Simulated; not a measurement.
Values are calculated unless marked as measured or tabulated.
The lawrencium ion Lr84+, 19 electrons, occupied as [Ar] 3d1 (the NIST ground configuration).

Code: a radial shooting solver on a logarithmic mesh with Libxc functionals. Model: scalar-relativistic Kohn-Sham, LDA (Slater exchange, VWN5 correlation), spin-polarised, spherical densities, finite nucleus; open shells are filled with parallel spins first (spin-orbit coupling, left out, can overturn this in heavy ions); Fermi nuclear charge, rms radius 5.95 fm (estimated from 0.836 A^(1/3) + 0.57 fm).

Energy parts (hartree):
| part | energy |
|---|---|
| total | -28279.6659 |
| kinetic | 37070.8042 |
| electron-nucleus | -67527.9250 |
| Hartree | 2447.9445 |
| exchange-correlation | -270.4897 |

Orbitals (lengths in bohr, moments of r in powers of bohr; r(90%) holds 90 % of the orbital's charge):
\begin{tabular}{lrrrr}
orbital & occ. & eigenvalue (hartree) & <r^4> & r(90%) \\ \hline
1s up & 1 & -5932.849 & 1.045e-07 & 0.0215 \\
1s down & 1 & -5932.840 & 1.045e-07 & 0.0215 \\
2s up & 1 & -1384.820 & 0.00001306 & 0.0748 \\
2s down & 1 & -1384.531 & 0.00001305 & 0.0748 \\
2p up & 3 & -1155.803 & 0.00001338 & 0.0753 \\
2p down & 3 & -1155.536 & 0.00001337 & 0.0753 \\
3s up & 1 & -538.3930 & 0.0003845 & 0.174 \\
3s down & 1 & -537.9907 & 0.0003850 & 0.174 \\
3p up & 3 & -473.6992 & 0.0004706 & 0.183 \\
3p down & 3 & -473.3205 & 0.0004713 & 0.183 \\
3d up & 1 & -434.6542 & 0.0003322 & 0.169 \\
3d down & 0 & -434.1868 & 0.0003329 & 0.169 \\
\end{tabular}

The highest occupied level is 3d up at -11827.5 eV. The electron density at the nucleus is 1.761e+07 e/bohr^3 (large components only). The density falls to 0.001 e/bohr^3 at r = 0.41 bohr. Summed over all electrons, <r^2> = 0.1730 bohr^2, which gives a Langevin (diamagnetic) susceptibility term of -0.137 x 10^-6 cm^3/mol. For comparison, the ionisation energy in NIST's Atomic Spectra Database is 12120 eV (theoretical). In exact Kohn-Sham theory the highest level is minus the ionisation energy, but local and semilocal functionals leave it too shallow, through self-interaction and a potential that decays too fast; potentials with the right tail come closer.

The calculation behind this took 0.17 s of wall time on one thread (processor not recorded).
